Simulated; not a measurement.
Species: the radium ion Ra+. Configuration: [Rn] 7p1 (not the ground configuration). Calculated with a radial shooting solver on a logarithmic mesh with Libxc functionals: scalar-relativistic Kohn-Sham, PBE, spin-polarised, spherical densities, finite nucleus; open shells are filled with parallel spins first (spin-orbit coupling, left out, can overturn this in heavy ions); Fermi nuclear charge, rms radius 5.7211 fm.

X-ray form factor f0, the Fourier transform of the density (f0(0) = 87):

sin(theta)/lambda (1/angstrom),f0 (electrons)
0.05,85.463
0.1,82.098
0.15,78.111
0.2,73.824
0.25,69.587
0.3,65.659
0.4,58.846
0.5,53.029
0.6,47.920
0.8,39.605
1,33.344
1.25,27.256
1.5,22.500
2,16.529

Timing: the calculation behind this needed 0.31 s (wall time) on one thread (processor not recorded).
